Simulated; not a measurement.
Species: the neptunium ion Np59+. Configuration: [Ar] 3d10 4s2 4p4 (the NIST ground configuration).

All-electron calculation, scalar-relativistic Kohn-Sham, PBE, spin-polarised, spherical densities, finite nucleus; open shells are filled with parallel spins first (spin-orbit coupling, left out, can overturn this in heavy ions); Fermi nuclear charge, rms radius 5.7436 fm. Program: a radial shooting solver on a logarithmic mesh with Libxc functionals.

Energy parts (hartree):
total: -25897.4989
kinetic: 31032.6303
electron-nucleus: -60980.8480
Hartree: 4392.7851
exchange-correlation: -342.0663

Orbitals (lengths in bohr, moments of r in powers of bohr):
\begin{tabular}{lrrr}
orbital & occ. & eigenvalue (hartree) & <r^4> \\ \hline
1s up & 1 & -4501.969 & 1.850e-07 \\
1s down & 1 & -4501.858 & 1.850e-07 \\
2s up & 1 & -948.0782 & 0.00002502 \\
2s down & 1 & -948.0177 & 0.00002502 \\
2p up & 3 & -807.1875 & 0.00002292 \\
2p down & 3 & -807.0963 & 0.00002292 \\
3s up & 1 & -329.2034 & 0.0008265 \\
3s down & 1 & -329.1120 & 0.0008256 \\
3p up & 3 & -289.7514 & 0.0009656 \\
3p down & 3 & -289.6480 & 0.0009639 \\
3d up & 5 & -257.3639 & 0.0007183 \\
3d down & 5 & -257.2672 & 0.0007168 \\
4s up & 1 & -159.3008 & 0.01151 \\
4s down & 1 & -158.8484 & 0.01152 \\
4p up & 3 & -144.5674 & 0.01404 \\
4p down & 1 & -144.1133 & 0.01408 \\
\end{tabular}

The highest occupied level is 4p down at -3921.5 eV. Spin moment in Bohr magnetons: 2. Summed over all electrons, <r^2> = 1.014 bohr^2, which gives a Langevin (diamagnetic) susceptibility term of -0.803 x 10^-6 cm^3/mol. For comparison, the ionisation energy in NIST's Atomic Spectra Database is 3872 eV (theoretical). In exact Kohn-Sham theory the highest level is minus the ionisation energy; the functional's error, spin-orbit coupling or QED terms that a run lacks, the filling of open shells and the uncertainty of a tabulated value can all part the two. The density falls to 0.001 e/bohr^3 at r = 0.77 bohr. The spin density at the nucleus is -121.3 e/bohr^3 (1s -114.3, 2s 35.2, 3s 24.1, 4s -66.3).

Run time: the calculation behind this took 0.22 s on one thread (processor not recorded).
